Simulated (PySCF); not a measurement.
An unknown gives this computed stick spectrum. Method: TDDFT PBE0/def2-SVPD, vertical, gas phase, core orbitals frozen in the response in PySCF 2.14.0, density-fitted response routines. Geometries: GFN2-xTB, one conformer each.

```csv
state,ν̃ (cm⁻¹),f,"main configurations (H = HOMO, L = LUMO)"
S1,57910,0.0000,"H→L+4 (49%), H→L+1 (24%), H→L+3 (17%)"
S2,64160,0.0049,"H→L (68%), H→L+1 (20%)"
S3,64560,0.011,"H-1→L (60%), H-2→L (21%)"
S4,65680,0.014,"H-2→L (53%), H-1→L (24%), H-2→L+1 (17%)"
S5,67360,0.033,"H-1→L+1 (70%), H-2→L+1 (13%)"
S6,68850,0.0065,"H→L+1 (39%), H→L+3 (20%), H→L (19%)"
S7,69740,0.043,"H-2→L+1 (29%), H-2→L+3 (21%), H-1→L+1 (14%)"
S8,70200,0.066,"H-1→L+3 (47%), H-2→L+1 (17%)"
```

Orbital energies (eV): HOMO-3 -10.18, HOMO-2 -8.98, HOMO-1 -8.91, HOMO -8.66, LUMO 0.32, LUMO+1 0.78, LUMO+2 0.97.

Question: Which candidate is it? All have the formula C5H8O3.
A. `COCC(=C=O)OC`
B. `CC[C@@H]1COC(=O)O1`
C. `O1CCC[C@@H]1C(=O)O`
D. `C(=C\COC)/C(=O)O`
E. `C[C@H](C=O)COC=O`

Answer: B. Its S1, at 7.18 eV, is the highest among the candidates; the nearest of the others has S1 at 5.52 eV. S1 is HOMO→LUMO+4 (49%), HOMO→LUMO+1 (24%), HOMO→LUMO+3 (17%). Löwdin shares by element: HOMO oxygen 85%, carbon 10% or more; LUMO carbon 43% or more (atoms not listed hold the other 57%). At the same level the other candidates give, for their lowest levels:
- `O=C(O)[C@H]1CCCO1`: 5.52 eV (f 0.001); 6.67 eV (f 0.004); 6.84 eV (f 0.047); 7.20 eV (f 0.018); 7.81 eV (f 0.005); T1 5.02 eV; HOMO -7.44, LUMO -0.10 eV
- `COC/C=C/C(=O)O`: 4.88 eV (f 0.000); 5.59 eV (f 0.100); 6.42 eV (f 0.437); 7.00 eV (f 0.044); 7.10 eV (f 0.015); T1 3.84 eV; HOMO -7.80, LUMO -1.31 eV
- `COCC(=C=O)OC`: 3.00 eV (f 0.000); 4.87 eV (f 0.019); 5.56 eV (f 0.002); 5.98 eV (f 0.014); 6.69 eV (f 0.051); T1 2.56 eV; HOMO -6.71, LUMO -1.62 eV
- `C[C@H](C=O)COC=O`: 4.34 eV (f 0.000); 5.93 eV (f 0.002); 6.63 eV (f 0.003); 6.72 eV (f 0.020); 7.01 eV (f 0.002); T1 3.70 eV; HOMO -7.74, LUMO -1.04 eV

The values belong to the conformer `[CH3:1][CH2:2][C@@H:3]1[CH2:4][O:5][C:6](=[O:7])[O:8]1`: C1–C2–C3–C4 179°.
Triplets come from the Tamm–Dancoff approximation.

Time and hardware: 5 timed runs behind this (TDDFT PBE0/def2-SVPD; inputs of 16 atoms) took 35 to 89 s of wall time each (median 50 s), on one thread of Arm Neoverse N1 or Arm Neoverse V2 (where recorded). Some hosts were shared with other jobs, which can slow a run.
